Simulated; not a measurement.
A set of 12 reactions (group exchange), with CCSD(T)/CBS values in kJ/mol:

| reaction | ΔE |
| --- | --- |
| `B[S][GaH][Cl]` + `C=NC` → `B/C=N/C` + `[SH][GaH][Cl]` | 81.3 |
| `[GeH3]/[N]=C1\O[SiH2]1` + `CC=S` → `S=C[CH2][GeH3]` + `N=C1O[SiH2]1` | 18.0 |
| `[CH3][Al]([CH3])[O]BCl` + `C#C` → `C#[C][Al]([CH3])[CH3]` + `OBCl` | 97.1 |
| `O[Si](Cl)(Br)Br` + `C/C=C(\N)F` → `F[Si](Cl)(Br)Br` + `C/C=C(\N)O` | -42.3 |
| `[SiH3][SbH][SiH3]` + `NC(O)(O)F` → `[NH2][SbH][SiH3]` + `OC(O)(F)[SiH3]` | 91.1 |
| `O[SiH]1[NH][AlH]1` + `CCC(C)CS` → `O[Si]1(CS)[NH][AlH]1` + `CCCC` | -37.7 |
| `O[SiH]([SiH3])CCl` + CH₄ → `C[SiH](O)[SiH3]` + `CCl` | 4.5 |
| `CO[SiH2]C` + `CSC(C)C` → `CCSC(C)C` + `CO[SiH3]` | 45.5 |
| `O[SiH2]/C=C/[SeH]` + `CC[TeH]` → `CC([SeH])[TeH]` + `C=C[SiH2]O` | 8.5 |
| `O=CCC=O` + GeH₄ → `O=C[CH2][GeH3]` + `C=O` | -10.4 |
| `[SiH3][AlH][SnH3]` + `CC(Br)Br` → `[CH3][AlH][SnH3]` + `[SiH3]C(Br)Br` | -17.0 |
| `CNB(F)[SiH2]Cl` + `CCF` → `CNBF` + `FCC[SiH2]Cl` | -9.9 |

Program: an electronic-structure code. Geometries: PBE0-D4/def2-TZVP. ΔE: electronic, gas phase. CCSD(T)/CBS is the MP2 limit (def2-TZVPP, def2-QZVPP) plus CCSD(T) − MP2 in def2-TZVPP, frozen cores. This one scheme is used for every species. Double bonds are as drawn, so ΔE can hold a change between cis and trans. DFT in def2-TZVPP. Elements past krypton have def2 core potentials. For Br, Ga, Ge, Sb, Se, Sn, Te outer-core shells are correlated without core-valence functions, which leaves a few kJ/mol of doubt a bond. Scalar relativity is left out up to krypton. One conformer a species, not always the lowest. Close contacts that the SMILES don't draw, and that count in the energies: Cl···Al 2.55 Å in `[CH3][Al]([CH3])[O]BCl`.

(1) Give the mean, mean absolute and largest difference (level minus CCSD(T)/CBS, kJ/mol) for: PBE-D4, r2SCAN-D4, PBE0-D4, ωB97X-V, ωB97M-V, B2PLYP, PBE, PBE0, SCS-MP2/def2-TZVPP, HF/def2-QZVPP, MP2/def2-QZVPP, SCS-MP2/def2-QZVPP, HF/CBS(def2), MP2/CBS(def2). (Best estimate.)

The largest T1 diagnostic in the set is 0.017, for `N=C1O[SiH2]1` (customary mark 0.02).

CCSD(T)/CBS is a level of theory with its own doubt, and the functionals carry their triple-zeta basis error, so these figures describe this set and don't rank the functionals.

## Answers

(1) Computed: 
```json
{"level": "PBE-D4", "mean": "3.0", "mean absolute": "5.8", "largest": "11.6"}
{"level": "r2SCAN-D4", "mean": "3.2", "mean absolute": "4.6", "largest": "12.6"}
{"level": "PBE0-D4", "mean": "3.4", "mean absolute": "6.0", "largest": "13.8"}
{"level": "ωB97X-V", "mean": "1.8", "mean absolute": "2.9", "largest": "8.2"}
{"level": "ωB97M-V", "mean": "0.5", "mean absolute": "3.0", "largest": "6.5"}
{"level": "B2PLYP", "mean": "0.2", "mean absolute": "3.5", "largest": "8.9"}
{"level": "PBE", "mean": "2.5", "mean absolute": "7.0", "largest": "15.1"}
{"level": "PBE0", "mean": "3.0", "mean absolute": "7.0", "largest": "13.1"}
{"level": "SCS-MP2/def2-TZVPP", "mean": "-0.6", "mean absolute": "2.5", "largest": "7.0"}
{"level": "HF/def2-QZVPP", "mean": "0.3", "mean absolute": "8.1", "largest": "-15.2"}
{"level": "MP2/def2-QZVPP", "mean": "-0.6", "mean absolute": "2.7", "largest": "-8.1"}
{"level": "SCS-MP2/def2-QZVPP", "mean": "-1.2", "mean absolute": "2.3", "largest": "-5.7"}
{"level": "HF/CBS(def2)", "mean": "0.3", "mean absolute": "8.0", "largest": "-14.9"}
{"level": "MP2/CBS(def2)", "mean": "-0.9", "mean absolute": "2.8", "largest": "-9.1"}
```

Wall times of runs on species here (4 to 18 atoms): PBE-D4/def2-TZVPP single point (48 runs), 0.3 to 9 s each on 2 to 4 threads, plus one NVIDIA H100 GPU for 5 of the runs; r2SCAN-D4/def2-TZVPP single point (48 runs), 0.6 to 11 s each on 2 to 4 threads, plus one NVIDIA H100 GPU for 5 of the runs; wB97X-V/def2-TZVPP single point (48 runs), 0.75 to 18 s each on 2 to 4 threads, plus one NVIDIA H100 GPU for 5 of the runs; wB97M-V/def2-TZVPP single point (48 runs), 0.9 to 25 s each on 2 to 4 threads, plus one NVIDIA H100 GPU for 5 of the runs; PBE0-D4/def2-TZVP relaxation (48 runs), 0.85 s to 2.2 min each on 2 to 4 threads, plus one NVIDIA H100 GPU for 5 of the runs; PBE0-D4/def2-TZVP vibrational analysis (36 runs), 1.7 s to 5.7 min each on 2 to 4 threads. They ran on various AMD EPYC, Arm Neoverse and Intel Xeon processors (where recorded). Some hosts and some GPUs were shared, so the times are rough. The program was a development build.
